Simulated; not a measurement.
Reactions of C7H17N, SMILES `CCCCNC(C)C`.

Isolated molecules relaxed with PBE0-D4/def2-TZVP; ΔE leaves out vibrations. CCSD(T)/CBS is the MP2 limit (def2-TZVPP, def2-QZVPP) plus CCSD(T) − MP2 in def2-TZVPP, frozen cores. This one scheme is used for every species, atoms too. DFT in def2-TZVPP. B3LYP here is the variant with VWN-RPA as its local correlation; programs differ in this. Open shells (•) are unrestricted, without spin–orbit coupling. Spin–orbit coupling would lower the free atoms: a little for C. Elements past krypton have def2 core potentials. For In outer-core shells are correlated without core-valence functions, so the limit isn't a true one: a few kJ/mol of doubt a bond, and 10 to 20 or more in all where bonds break to atoms. Each species was taken in one conformer, which may not be the lowest.

```tsv
reaction	MP2/CBS(def2) (kJ/mol)	B3LYP-D4 (kJ/mol)	CCSD(T)/CBS(def2) (kJ/mol)
`CCCCNC(C)C` + H₂O → `CCCCO` + `CC(C)N`	22	12	16
`CCCCNC(C)C` + CH₃SH → `CCCCS` + `CNC(C)C`	-7	-3	-5
`CCCCNC(C)C` + H₂ → `CNC(C)C` + `CCC`	-54	-62	-58
`CCCCNC(C)C` + `C[O][In]([OH])[OH]` → `C[O][In]([OH])[O]C(C)C` + `CCCCN`	9	5	5
`CCCCNC(C)C` + `NB(N)O` → `CC(C)OB(N)N` + `CCCCN`	13	5	9
`CCCCNC(C)C` → 7 C• + 17 H• + N•	9892	9834	9813
`CCCCNC(C)C` → `CCCCN` + `C=CC`	87	71	78
`CCCCNC(C)C` + `BS` → `CCCBS` + `CNC(C)C`	-41	-40	-39
`CCCCNC(C)C` + CH₃SH → `CCCCCS` + `CC(C)N`	-41	-31	-37
```

Largest T1 diagnostic: 0.017, for `C[O][In]([OH])[OH]`.

Wall-clock times of runs on species here (2 to 25 atoms): PBE0-D4/def2-TZVPP single point (18 runs), 0.05 to 23 s each on 2 to 4 threads, plus one NVIDIA H100 GPU for 4 of the runs; PBE0-D4/def2-TZVP vibrational analysis (11 runs), 0.15 s to 4.7 min each on 2 to 4 threads. They ran on various AMD EPYC, Arm Neoverse and Intel Xeon processors (where recorded). Some hosts and some GPUs were shared, so the times are rough. The program was a development build.
